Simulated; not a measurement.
Consider the atomization: `CB(F)I` → B• + C• + F• + 3 H• + I•.

Isolated molecules relaxed with PBE0-D4/def2-TZVP; ΔE leaves out vibrations. CCSD(T)/CBS adds triple-zeta CCSD(T) − MP2 to the extrapolated MP2 energy (def2 sets, frozen cores). This one scheme is used for every species, atoms too. Functionals use def2-TZVPP. Open shells (•) are unrestricted, without spin–orbit coupling. Spin–orbit coupling would lower the free atoms: a little for B, C, F; strongly for I. Elements past krypton have def2 core potentials. For I outer-core shells are correlated without core-valence functions, so the limit isn't a true one: a few kJ/mol of doubt a bond, and 10 to 20 or more in all where bonds break to atoms.

```tsv
species	LDA (SPW92) energy (Eh)
`CB(F)I`	-460.76731
B•	-24.35270
C•	-37.46560
F•	-99.10436
H•	-0.47838
I•	-297.24995
```

Problem. Work out ΔE.

Solution. ΔE = 3 × (-0.47838) + (-24.35270) + (-37.46560) + (-99.10436) + (-297.24995) − (-460.76731) = 1.15956 Eh = +3044.4 kJ/mol. CCSD(T)/CBS gives +2657.7 kJ/mol.

Largest T1 diagnostic among the species: 0.014.

From r2SCAN to r2SCAN0 (25 % exact exchange), in def2-TZVPP and without D4, ΔE moves by −41.5 kJ/mol: exact exchange takes away binding that semilocal exchange gives to molecules. Leaving LDA and LC-ωPBE aside and taking each functional with its dispersion term where it has one, the values, not all of them listed here, spread over 139.0 kJ/mol, from BHLYP-D4 to PBE-D4. LDA lies +334.8 kJ/mol from PBE without D4, its usual overbinding.

For atomizations the MP2-based limit and the directly extrapolated one differ by several kJ/mol either way, and by 10 to 25 for some Ge, Se and Sn compounds, so smaller differences from it don't rank the levels.

Wall times of runs on species here (7 atoms): PBE-D4/def2-TZVPP single point, 2 s on 2 threads; LC-wPBE/def2-TZVPP single point, 2.8 s on 2 threads; PBE0-D4/def2-TZVPP single point, 2.8 s on 2 threads; CCSD(T)/def2-TZVPP single point, 6 s on one NVIDIA H100 GPU, with 2 threads; PBE0-D4/def2-TZVP relaxation, 2.2 min on 2 threads; PBE0-D4/def2-TZVP vibrational analysis, 2.4 min on 2 threads. The processor wasn't recorded. Some GPUs were shared with other jobs. The program was a development build.
